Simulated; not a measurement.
System: SOF, charge 0, doublet. SOF (SMILES O=[S]F, doublet).
B3LYP-D3(BJ)/def2-TZVP minimum from the program:
```xyz
3

O     -1.2135    -0.4937     0.0699
S     -0.1129     0.4581    -0.0167
F      1.2793    -0.3756    -0.0325
```
Charge 0, spin multiplicity 2.

Atomisation energy term by term, kcal/mol (programs: the program). UHF or UKS for unpaired electrons; spin-orbit terms are left out. Correlated methods leave the cores frozen. Rows without X2C or -DK are non-relativistic. CBS(X,Y): correlation extrapolated as X^-3, Hartree-Fock from the larger set (Q,5: extrapolated as (X+1)exp(-9√X)). A bracket is a step between two methods taken in the basis named. '+ core + X2C': CCSD(T) terms for core correlation (cc-pwCVTZ, 1s frozen past Ne) and scalar relativity (cc-pVTZ-DK). The UHF reference of FOS (O=[S]F, doublet) is spin-contaminated (<S^2> up to 0.04 over the pure value in the sets run).

```
term                                                basis  kcal/mol
-----------------------  --------------------------------  --------
Hartree-Fock                 CBS(cc-pV(Q+d)Z,cc-pV(5+d)Z)     97.34
CCSD correlation             CBS(cc-pV(Q+d)Z,cc-pV(5+d)Z)    103.29
(T)                          CBS(cc-pV(Q+d)Z,cc-pV(5+d)Z)     12.06
CCSDT(Q) - CCSD(T)                            cc-pV(T+d)Z      0.72
core correlation                                cc-pwCVTZ      0.74
scalar relativity                         X2C, cc-pVTZ-DK     -0.54
minus zero-point energy  B3LYP-D3(BJ)/def2-TZVP, harmonic     -3.37
sum: D0                                                       210.2
```

The step beyond CCSD(T) by other levels: CCSDT(Q) in cc-pV(D+d)Z 1.40 kcal/mol.
